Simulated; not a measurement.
The gradient vanishes at this geometry of F2H2Si3 (point group C2).

```xyz
7

Si    -1.0744    -0.9206    -0.2887
Si     1.1067    -0.1212    -0.0230
Si    -0.8370     1.1299     0.3284
F     -1.3361     2.6681     0.2625
F     -1.8913    -2.3147    -0.1955
H      1.9690    -0.4278    -1.2170
H      2.0631    -0.0138     1.1334
```
Charge 0, spin multiplicity 1.

Question: A frequency calculation with PBE/def2-TZVP, restricted follows. What does it show?

Answer: Minimum. Modes (cm⁻¹): 88, 133, 164, 188, 330, 334, 436, 492, 515, 608, 831, 906 (the lowest ones). Another start of this set ends 11.6 kcal/mol lower at this level (F[Si]1(F)[SiH]=[SiH]1; C2v).
